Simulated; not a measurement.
Input (CCSD(T)/def2-SVPD):

Input:
```yaml
crystal:
  periodic: [false, false, false]
  atoms:
    - {symbol: Ta, position_ang: [0.02997588, -0.02547137, 0.03885916]}
    - {symbol: F, position_ang: [1.79808358, -0.25356820, -0.55367668]}
    - {symbol: F, position_ang: [-1.03642662, -0.39363364, 1.54104889]}
    - {symbol: F, position_ang: [-1.00479466, 0.85380294, -1.30256319]}
basis:
  gaussian:
    orbitals: def2-SVPD
total_charge: -1
magnetization: {spin_polarized: true, initial_magnetization: 1}
correlation: {method: ccsd_t, electrons: outside_noble_gas}
```

Output:

```
Functional definition: HF
integrals: 0.23 GiB planned
983 factors; integrals over basis functions are off by at most 4.5e-4 eV
mean field: 0.45 GiB planned
mean field evaluation 1: about -9642.4658 eV, gradient 2.9e1 eV
mean field evaluation 2: about -9642.6092 eV, gradient 2.9e1 eV
mean field evaluation 4: about -9649.6981 eV, gradient 6.5e0 eV
mean field evaluation 8: about -9650.5964 eV, gradient 3.9e-1 eV
mean field evaluation 16: about -9650.6529 eV, gradient 7.7e-5 eV
mean field evaluation 32: about -9650.6671 eV, gradient 1.7e-6 eV
mean field evaluation 64: about -9650.6428 eV, gradient 2.9e-1 eV
mean field evaluation 96: about -9650.6412 eV, gradient 9.1e-1 eV
mean field evaluation 128: about -9650.0466 eV, gradient 2.0e-2 eV
mean field evaluation 160: about -9650.0827 eV, gradient 2.8e-2 eV
mean field evaluation 192: about -9650.6520 eV, gradient 1.0e0 eV
mean field evaluation 224: about -9650.6664 eV, gradient 7.3e-2 eV
mean field evaluation 256: about -9646.4911 eV, gradient 1.9e1 eV
mean field evaluation 288: about -9646.8864 eV, gradient 2.4e0 eV
mean field evaluation 320: about -9649.3776 eV, gradient 8.9e-3 eV
mean field evaluation 352: about -9645.7937 eV, gradient 7.9e0 eV
mean field evaluation 384: about -9650.0829 eV, gradient 7.7e-3 eV
mean field evaluation 416: about -9649.5489 eV, gradient 2.0e-2 eV
mean field evaluation 448: about -9649.3771 eV, gradient 8.0e-2 eV
mean field evaluation 480: about -9649.4057 eV, gradient 1.9e-3 eV
mean field evaluation 512: about -9648.8358 eV, gradient 2.7e-3 eV
mean field evaluation 544: about -9648.2907 eV, gradient 2.7e0 eV
mean field evaluation 576: about -9648.5040 eV, gradient 9.6e-1 eV
mean field evaluation 608: about -9647.8643 eV, gradient 4.8e-1 eV
mean field evaluation 640: about -9648.6841 eV, gradient 5.9e-2 eV
mean field evaluation 672: about -9648.6724 eV, gradient 3.9e-1 eV
mean field evaluation 704: about -9648.2704 eV, gradient 6.0e-1 eV
mean field evaluation 736: about -9648.2477 eV, gradient 8.2e-1 eV
mean field evaluation 768: about -9648.2977 eV, gradient 6.0e-3 eV
mean field evaluation 800: about -9648.0443 eV, gradient 4.9e-4 eV
mean field evaluation 832: about -9648.4219 eV, gradient 3.1e-2 eV
mean field evaluation 864: about -9647.5054 eV, gradient 4.2e0 eV
mean field evaluation 896: about -9647.5231 eV, gradient 3.6e-3 eV
mean field evaluation 928: about -9642.9477 eV, gradient 2.5e1 eV
mean field evaluation 960: about -9649.9704 eV, gradient 4.7e-1 eV
mean field evaluation 992: about -9649.2455 eV, gradient 1.7e-3 eV
mean field evaluation 1024: about -9649.3771 eV, gradient 1.4e-1 eV
mean field evaluation 1056: about -9648.9883 eV, gradient 2.1e-1 eV
mean field evaluation 1088: about -9649.1568 eV, gradient 2.8e-2 eV
mean field evaluation 1120: about -9646.7334 eV, gradient 5.0e-1 eV
mean field evaluation 1152: about -9646.1260 eV, gradient 1.1e1 eV
mean field evaluation 1184: about -9649.5464 eV, gradient 1.8e-6 eV
mean field evaluation 1216: about -9645.7490 eV, gradient 1.6e1 eV
mean field evaluation 1248: about -9649.3352 eV, gradient 8.1e-1 eV
mean field -9650.66705897 eV, -354.6554729600 hartree, gradient 2.5e-6 eV, S^2 0.949431; 32 other end points of the search recorded, 0 dependent functions left out
determinant -9650.66705897 eV, -354.6554729600 hartree, with singles and doubles -9670.57744830 eV, -355.3871662723 hartree
determinant -9650.08290885 eV, -354.6340058391 hartree, with singles and doubles -9669.85684863 eV, -355.3606847228 hartree
determinant -9650.04661680 eV, -354.6326721309 hartree, with singles and doubles -9669.90561136 eV, -355.3624767200 hartree
determinant -9649.55006361 eV, -354.6144241376 hartree, with singles and doubles -9669.41745836 eV, -355.3445374281 hartree
determinant -9649.54644383 eV, -354.6142911131 hartree, with singles and doubles -9669.44485020 eV, -355.3455440597 hartree
determinant -9649.40568481 eV, -354.6091183148 hartree, with singles and doubles -9668.79031520 eV, -355.3214903420 hartree
determinant -9649.37764094 eV, -354.6080877215 hartree, with singles and doubles -9668.79279130 eV, -355.3215813372 hartree
determinant -9649.24554082 eV, -354.6032331317 hartree, with singles and doubles -9668.72497102 eV, -355.3190889879 hartree
determinant -9649.15692881 eV, -354.5999767002 hartree, with singles and doubles -9668.43779231 eV, -355.3085353648 hartree
determinant -9648.83585052 eV, -354.5881772909 hartree, with singles and doubles -9668.34348592 eV, -355.3050696690 hartree
determinant -9648.63070591 eV, -354.5806383655 hartree, with singles and doubles -9667.93815063 eV, -355.2901738719 hartree
determinant -9648.42205954 eV, -354.5729707528 hartree, with singles and doubles -9668.27538251 eV, -355.3025669149 hartree
determinant -9648.29769031 eV, -354.5684002678 hartree, with singles and doubles -9667.99110633 eV, -355.2921199581 hartree
determinant -9648.25822206 eV, -354.5669498362 hartree, with singles and doubles -9667.99767319 eV, -355.2923612856 hartree
determinant -9648.04426701 eV, -354.5590871334 hartree, with singles and doubles -9667.33245633 eV, -355.2679150168 hartree
determinant -9647.85623472 eV, -354.5521770742 hartree, with singles and doubles -9667.88156662 eV, -355.2880944477 hartree
determinant -9647.52308329 eV, -354.5399339848 hartree, with singles and doubles -9667.17074029 eV, -355.2619720618 hartree
determinant -9650.65291498 eV, -354.6549531781 hartree, with singles and doubles -9670.59860219 eV, -355.3879436632 hartree
determinant -9650.66705897 eV, -354.6554729600 hartree, with singles and doubles -9670.59671519 eV, -355.3878743174 hartree
determinant -9650.65291498 eV, -354.6549531781 hartree, with singles and doubles -9670.60488655 eV, -355.3881746091 hartree
7 core orbitals not correlated
reference -9650.65291498 eV, -354.6549531781 hartree; 14, 13 occupied and 83, 84 virtual orbitals, 983 factors
second order -19.81808673 eV of doubles, -0.00000000 eV of singles
coupled cluster: 0.75 GiB planned
cycle   1  -19.95197519 eV  change   -3.6e-6 eV  update   4.8e-6
perturbative correction -0.59375124 eV, -0.0218199556 hartree
Total energy: -9671.19864141 eV, -355.4099946978 hartree
```
